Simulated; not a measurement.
Reactions of C3H5F (`C=CCF`).

Gas-phase electronic energies from the program, PBE0-D4/def2-TZVP geometries. CCSD(T)/CBS is the MP2 limit (def2-TZVPP, def2-QZVPP) plus CCSD(T) − MP2 in def2-TZVPP, frozen cores. Small cases extrapolate CCSD(T) itself. DFT in def2-TZVPP. One conformer a species, not always the lowest.

```csv
reaction,ωB97X-V (kJ/mol),CCSD(T)/CBS(def2) (kJ/mol)
`C=CCF` + `NBO` → `NBOCF` + `C=C`,23,27
`C=CCF` + `N=O` → `C=CN=O` + `CF`,-20,-20
`C=CCF` + `O=CO` → `C=CCOC=O` + H–F,0,-13
`C=CCF` + `N[SiH3]` → `C=CN[SiH3]` + `CF`,14,17
`C=CCF` + `OB(O)O` → `C=CCOB(O)O` + H–F,11,0
`C=CCF` + `OCCCF` → `FCCCOCF` + `C=C`,4,8
```

Largest T1 diagnostic: 0.016, for `O=CO`.

Extrapolated directly: `C=CCF` + `N[SiH3]` → `C=CN[SiH3]` + `CF`.

Wall-clock times of runs on species here: PBE0-D4/def2-TZVP vibrational analysis (11 runs), 1.2 s to 1.8 min each. They ran on 2 to 4 threads of various AMD EPYC, Arm Neoverse and Intel Xeon processors (where recorded), plus one NVIDIA H100 GPU for one of the runs. Some shared hosts and GPUs; development build.
